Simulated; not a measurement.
The oxygen ion O4+, 4 electrons, occupied as 2s2 3d2 (not the ground configuration). Method: Dirac Kohn-Sham, BLYP, spin-unpolarised, spherical densities, finite nucleus; open shells fill j = l - 1/2 first; Fermi nuclear charge, rms radius 2.6991 fm; computed with a radial shooting solver on a logarithmic mesh with Libxc functionals.

X-ray form factor f0, the Fourier transform of the density (f0(0) = 4):

sin(theta)/lambda (1/angstrom)  f0 (electrons)
0.05                                     3.849
0.1                                      3.445
0.15                                     2.901
0.2                                      2.337
0.25                                     1.832
0.3                                      1.417
0.4                                      0.831
0.5                                      0.463
0.6                                      0.225
0.8                                     0.000
1                                       -0.035
1.25                                     0.008
1.5                                      0.049
2                                        0.071

Time and hardware: the calculation behind this took 0.05 s of wall time on one thread (processor not recorded).
